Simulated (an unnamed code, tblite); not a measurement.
Spin states of [Fe(1,2-C2B9H11)2]2- (C4H22B18Fe²⁻), each relaxed with r2SCAN-D4/def2-SVP in the unnamed code. Electronic energies in the gas phase.

The xTB rows come from tblite. Correlated methods freeze 27 core orbitals; core or outer-core shells of Fe are correlated, in sets that lack core-valence functions. The rows differ in basis, and correlated rows in double-zeta sets carry the largest basis error. Single mean-field runs in def2-TZVP are fitted with def2-universal-jkfit. A multiply charged anion in the gas phase is held together partly by the finite basis. Removing one electron lowers the energy by 0.21 eV at PBE0-D4/def2-TZVP, so it isn't bound. HOMO above LUMO, or a gap near zero within one spin, warns that the state may not be the lowest or that an electron is smeared out.

Singlet geometry (C2h within 0.1 Å):

```
atom   x (Å)   y (Å)   z (Å)
 Fe1   0.001   0.000  -0.003
  C2   1.745   0.012  -1.020
  B3   1.252  -0.022   1.678
  B4   3.737   1.040   0.608
  B5   2.994  -0.373   1.395
  B6   3.280  -0.377  -0.345
  B7   2.454   2.266   0.398
  C8   1.780  -0.899   0.318
  B9   2.933   1.236  -0.967
 B10   0.913   1.620   1.076
 B11   1.191   1.586  -0.683
 B12   2.492   1.263   1.870
 H13   1.612  -0.495  -1.978
 H14   0.803  -0.587   2.649
 H15   4.910   1.306   0.759
 H16   3.575  -1.195   2.065
 H17   3.975  -1.184  -0.912
 H18   2.722   3.450   0.395
 H19   1.668  -1.980   0.201
 H20   3.470   1.572  -1.997
 H21   0.166   2.409   1.633
 H22   0.695   2.271  -1.548
 H23   2.788   1.701   2.964
 C24  -1.779   0.899  -0.320
 B25  -1.188  -1.587   0.679
 B26  -3.738  -1.039  -0.603
 B27  -2.928  -1.235   0.969
 B28  -3.277   0.378   0.348
 B29  -2.498  -1.263  -1.870
 C30  -1.740  -0.012   1.019
 B31  -2.997   0.373  -1.393
 B32  -0.916  -1.621  -1.081
 B33  -1.256   0.021  -1.681
 B34  -2.455  -2.266  -0.398
 H35  -1.666   1.980  -0.204
 H36  -0.689  -2.272   1.543
 H37  -4.912  -1.305  -0.750
 H38  -3.462  -1.570   2.002
 H39  -3.969   1.186   0.918
 H40  -2.798  -1.701  -2.962
 H41  -1.604   0.495   1.976
 H42  -3.580   1.196  -2.061
 H43  -0.172  -2.411  -1.640
 H44  -0.810   0.586  -2.654
 H45  -2.723  -3.450  -0.393
```

Triplet geometry (Ci within 0.1 Å):

| atom | x (Å) | y (Å) | z (Å) |
| --- | --- | --- | --- |
| Fe1 | 0.0003 | -0.0005 | 0.0003 |
| C2 | -0.8210 | -0.3517 | -2.0870 |
| B3 | -1.2379 | -1.7469 | 0.2476 |
| B4 | -1.5069 | -2.9846 | -2.3706 |
| B5 | -2.3997 | -2.2591 | -0.9992 |
| B6 | -2.1285 | -1.3403 | -2.4969 |
| B7 | 0.2385 | -2.8742 | -1.9376 |
| C8 | -1.8244 | -0.6459 | -0.9229 |
| B9 | -0.4903 | -1.6912 | -3.0500 |
| B10 | 0.4056 | -2.1436 | -0.3104 |
| B11 | 0.6425 | -1.1190 | -1.7721 |
| B12 | -0.9623 | -3.2523 | -0.6924 |
| H13 | -0.8578 | 0.6434 | -2.5359 |
| H14 | -1.7365 | -1.7771 | 1.3508 |
| H15 | -1.9835 | -3.8592 | -3.0610 |
| H16 | -3.5465 | -2.5021 | -0.7020 |
| H17 | -3.0213 | -0.9037 | -3.1811 |
| H18 | 1.0334 | -3.6839 | -2.3701 |
| H19 | -2.5660 | 0.1252 | -0.6983 |
| H20 | -0.2314 | -1.5248 | -4.2194 |
| H21 | 1.3132 | -2.5876 | 0.3746 |
| H22 | 1.6674 | -0.6720 | -2.2368 |
| H23 | -1.0737 | -4.3454 | -0.1751 |
| C24 | 1.8245 | 0.6452 | 0.9245 |
| B25 | -0.6428 | 1.1196 | 1.7716 |
| B26 | 1.5065 | 2.9851 | 2.3701 |
| B27 | 0.4892 | 1.6925 | 3.0498 |
| B28 | 2.1277 | 1.3409 | 2.4981 |
| B29 | 0.9633 | 3.2517 | 0.6913 |
| C30 | 0.8203 | 0.3522 | 2.0881 |
| B31 | 2.4001 | 2.2583 | 0.9998 |
| B32 | -0.4047 | 2.1430 | 0.3093 |
| B33 | 1.2391 | 1.7454 | -0.2473 |
| B34 | -0.2386 | 2.8749 | 1.9359 |
| H35 | 2.5661 | -0.1263 | 0.7011 |
| H36 | -1.6682 | 0.6730 | 2.2358 |
| H37 | 1.9830 | 3.8602 | 3.0601 |
| H38 | 0.2294 | 1.5271 | 4.2192 |
| H39 | 3.0199 | 0.9046 | 3.1834 |
| H40 | 1.0753 | 4.3443 | 0.1731 |
| H41 | 0.8564 | -0.6425 | 2.5380 |
| H42 | 3.5472 | 2.5008 | 0.7032 |
| H43 | -1.3117 | 2.5866 | -0.3768 |
| H44 | 1.7384 | 1.7748 | -1.3501 |
| H45 | -1.0335 | 3.6852 | 2.3672 |

Run but left out: HF/STO-3G, BHLYP-D4/def2-TZVP (singlet: restricted singlet, unstable in another Hartree–Fock run and untested here); HF/def2-SVP, MP2/def2-SVP (singlet: restricted singlet, unstable towards broken spin symmetry).

Only these spin states were relaxed. Higher spins weren't run and may lie lower.

```
                level  triplet − singlet (kJ/mol)  lowest of these                                                                                                                                 remarks
             GFN1-xTB                        78.4          singlet                                                                                                                                       –
             GFN2-xTB                       340.4          singlet                                                                                                                                       –
LDA (SPW92)/def2-TZVP                       168.4          singlet  HOMO above zero (singlet), HOMO above zero (triplet), gap within one spin near zero (triplet), restricted SCF unstable in HF (singlet)
     PBE-D4/def2-TZVP                       122.8          singlet                                           HOMO above zero (singlet), HOMO above zero (triplet), restricted SCF unstable in HF (singlet)
  revPBE-D4/def2-TZVP                       123.9          singlet                                           HOMO above zero (singlet), HOMO above zero (triplet), restricted SCF unstable in HF (singlet)
  r2SCAN-D4/def2-TZVP                        86.9          singlet                                           HOMO above zero (singlet), HOMO above zero (triplet), restricted SCF unstable in HF (singlet)
    PBE0-D4/def2-TZVP                        50.9          singlet                                           HOMO above zero (singlet), HOMO above zero (triplet), restricted SCF unstable in HF (singlet)
     RPA@PBE/def2-SVP                        85.3          singlet                                                                                                                                       –
```

```csv
state,donor atoms,mean metal–ligand distance (Å),range (Å),Mulliken spin on the metal (PBE0)
singlet,10,2.076,2.02–2.15,0
triplet,10,2.193,2.14–2.27,2.08
```

⟨S²⟩ at PBE0-D4/def2-SVP: singlet 0.00 (pure 0.00).

The xTB methods have no spin-polarisation term.

Timing: timed runs behind this (inputs of 45 atoms), wall time, on 2 threads of AMD EPYC 7R13, plus one NVIDIA H100 GPU. Among them: PBE-D4/def2-TZVP single point in the unnamed code (2 runs), 9.6 to 12 s each on one NVIDIA H100 GPU, with 2 threads; revPBE-D4/def2-TZVP single point in the unnamed code (2 runs), 9 to 14 s each on one NVIDIA H100 GPU, with 2 threads; r2SCAN-D4/def2-TZVP single point in the unnamed code (2 runs), 12 to 22 s each on one NVIDIA H100 GPU, with 2 threads; PBE0-D4/def2-TZVP single point in the unnamed code (2 runs), 13 to 22 s each on one NVIDIA H100 GPU, with 2 threads; r2SCAN-D4/def2-SVP relaxation in the unnamed code (2 runs), 31 s to 2.7 min each on one NVIDIA H100 GPU, with 2 threads. Each time covers all that its run computed. The hosts and some GPUs were shared with other jobs. The unnamed code was a development build.
